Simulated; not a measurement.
All-electron atom: Sr4+ in [Ar] 3d10 4s2 4p4.

Calculated with a radial shooting solver on a logarithmic mesh with Libxc functionals: Dirac Kohn-Sham, PBE, spin-unpolarised, spherical densities, point nucleus; open shells fill j = l - 1/2 first.

Energy parts (eV):
total: -86410.127
kinetic: 89017.860
electron-nucleus: -206940.200
Hartree: 34333.488
exchange-correlation: -2821.276

Orbitals (lengths in bohr, moments of r in powers of bohr; r(max) is where P^2 peaks):
orbital,occ.,eigenvalue (eV),<r>,r(max),<r^2>
1s1/2,2,-15979.93,0.03916,0.02553,0.002067
2s1/2,2,-2205.068,0.1722,0.1452,0.03501
2p1/2,2,-2011.124,0.1475,0.1137,0.02669
2p3/2,4,-1942.699,0.1516,0.1171,0.02809
3s1/2,2,-381.1861,0.4915,0.4358,0.2774
3p1/2,2,-310.7242,0.4908,0.4247,0.2813
3p3/2,4,-300.2133,0.5011,0.4336,0.2931
3d3/2,4,-176.5511,0.4944,0.3747,0.2976
3d5/2,6,-174.7117,0.4980,0.3774,0.3019
4s1/2,2,-84.0277,1.299,1.168,1.904
4p1/2,2,-65.4795,1.427,1.263,2.314
4p3/2,2,-64.0828,1.452,1.286,2.394
4d3/2,0,-37.0848,1.880,1.605,4.071
4d5/2,0,-36.9270,1.888,1.612,4.106
5s1/2,0,-31.1483,2.869,2.731,9.182
5p1/2,0,-25.6822,3.201,3.048,11.47
5p3/2,0,-25.3407,3.239,3.087,11.75

The highest occupied level is 4p3/2 at -64.083 eV. The density falls to 0.001 e/bohr^3 at r = 2.99 bohr. Summed over all electrons, <r^2> = 18.75 bohr^2, which gives a Langevin (diamagnetic) susceptibility term of -14.9 x 10^-6 cm^3/mol.

The run behind this took 0.13 s of wall time on one thread of Intel Xeon Platinum 8488C. The host was shared with other jobs, which can slow a run.
